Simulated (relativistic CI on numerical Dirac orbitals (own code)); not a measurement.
## Bh63+: q coefficients and field-shift factors

Computed by Dirac-Coulomb-Breit CI, KLI orbitals optimised for each configuration, derivatives by finite differences, unscaled Slater integrals, QED left out (own radial code, finite nucleus).

Configurations in the expansion (outside the closed core [Ar] 3d10): 4s²4p⁶4d⁸, 4s²4p⁶4d⁷4f, 4s²4p⁵4d⁹, 4s²4p⁴4d¹⁰, 4s²4p⁵4d⁸4f, 4s4p⁶4d⁹, 4s4p⁶4d⁸4f, 4p⁶4d¹⁰. Levels of other configurations are missing.

With x = (α/α₀)² − 1 an excitation energy changes as ω = ω₀ + qx; K = 2q/ω₀ is the relative enhancement. Terms are leading LS components, so labels can repeat. The field-shift factor is F = δν/δ⟨r²⟩ for the transition from the lowest level.

Lowest level 4s²4p⁶4d⁸ ³F4.

```csv
Level,ω₀ (cm⁻¹),q (cm⁻¹),F (GHz/fm²)
4s²4p⁶4d⁸ ¹D2,47943,1896,-2.15
4s²4p⁶4d⁸ ¹S0,165290,8717,4.34
4s²4p⁶4d⁸ ³F3,959643,1.022e+06,198
4s²4p⁶4d⁸ ³P2,1012496,1.023e+06,199
4s²4p⁶4d⁸ ³P1,1037219,1.026e+06,202
4s²4p⁶4d⁸ ¹G4,1039395,1.018e+06,202
4s²4p⁶4d⁸ ³F2,1960590,2.045e+06,395
4s²4p⁶4d⁸ ³P0,2093372,2.047e+06,404
4s²4p⁶4d⁷4f ³G°4,2829007,24660,334
4s²4p⁶4d⁷4f ⁵G°5,2852262,30980,337
4s²4p⁶4d⁷4f ³F°3,2863871,35980,336
4s²4p⁶4d⁷4f ³P°2,2866793,27790,335
4s²4p⁶4d⁷4f ³H°6,2880550,21080,336
```

At this charge energies of transitions that change n are usually good to better than 1 %, and those within a shell (Δn = 0) to a few per cent.

(1) Which transition from the lowest level has the largest |K|?

Answers

(1) 4s²4p⁶4d⁸ ³F3 at 959643 cm⁻¹, K = 2.13.
